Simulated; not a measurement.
Results of a calculation; reference values are marked as such.
Ionisation ladder of lutetium, from Lu to Lu21+. Each ion is in the ground configuration listed by NIST, and IE = E(next ion) - E(this ion). Code: a radial shooting solver on a logarithmic mesh with Libxc functionals. Model: Dirac Kohn-Sham, BLYP, spin-unpolarised, spherical densities, finite nucleus; open shells fill j = l - 1/2 first; Fermi nuclear charge, rms radius 5.37 fm.

species           configuration  IE, Delta-SCF (eV)  -e(HOMO) (eV)   HOMO  IE, NIST (eV)       kind  error (eV)
Lu            [Xe] 4f14 5d1 6s2               5.342          1.742  5d3/2          5.426       exp.      -0.083
Lu+               [Xe] 4f14 6s2              14.286         10.977  6s1/2          14.13  semi-emp.      +0.156
Lu2+              [Xe] 4f14 6s1              21.267         17.689  6s1/2         20.959       exp.      +0.308
Lu3+                  [Xe] 4f14              45.700         35.305  4f7/2          45.25  semi-emp.      +0.451
Lu4+                  [Xe] 4f13              68.113         56.517  4f7/2           66.8  semi-emp.      +1.313
Lu5+                  [Xe] 4f12              108.31         80.072  4f7/2             98     theory       +10.3
Lu6+     [Kr] 4d10 4f13 5s2 5p4              113.00         92.373  4f7/2            117     theory        -4.0
Lu7+     [Kr] 4d10 4f13 5s2 5p3              130.19         111.41  4f7/2            136     theory        -5.8
Lu8+     [Kr] 4d10 4f13 5s2 5p2              144.81         131.13  4f7/2            159     theory       -14.2
Lu9+     [Kr] 4d10 4f12 5s2 5p2              179.24         158.80  4f7/2            185     theory        -5.8
Lu10+    [Kr] 4d10 4f12 5s2 5p1              198.85         180.84  4f7/2            205     theory        -6.2
Lu11+        [Kr] 4d10 4f12 5s2              218.93         203.48  4f7/2            238     theory       -19.1
Lu12+        [Kr] 4d10 4f11 5s2              250.88         234.64  4f7/2            276     theory       -25.1
Lu13+        [Kr] 4d10 4f10 5s2              298.35         267.36  4f7/2            305     theory        -6.7
Lu14+        [Kr] 4d10 4f10 5s1              320.75         293.03  4f7/2            328     theory        -7.2
Lu15+            [Kr] 4d10 4f10              336.91         319.18  4f7/2            361     theory       -24.1
Lu16+             [Kr] 4d10 4f9              373.30         354.87  4f7/2            399     theory       -25.7
Lu17+             [Kr] 4d10 4f8              411.04         391.94  4f7/2            438     theory       -27.0
Lu18+             [Kr] 4d10 4f7              450.08         430.34  4f7/2            476     theory       -25.9
Lu19+             [Kr] 4d10 4f6              492.96         472.49  4f5/2            520     theory       -27.0
Lu20+             [Kr] 4d10 4f5              534.74         513.65  4f5/2            560     theory       -25.3
Lu21+             [Kr] 4d10 4f4              577.74         556.04  4f5/2            600     theory       -22.3

Reference values: NIST Atomic Spectra Database (exp. = measured, semi-emp. = semi-empirical, theory = theoretical value adopted there). The ionisation energy per charge of the ion left behind rises most, in proportion, at Lu3+ ([Xe] 4f14), from 7.089 to 11.425 eV. Against the entries that are not theoretical the mean signed error is +0.8 % and the largest +2.0 %. Spin polarisation and multiplet splitting are left out, so open shells lie too high by an amount that depends on their filling.

Beside tabulated values, note that spin-unpolarised runs miss the spin-polarisation part of the exchange energy of open shells.

Run times: 23 timed runs behind this needed 0.11 to 0.18 s of wall time each (median 0.14 s), on one thread (processor not recorded).
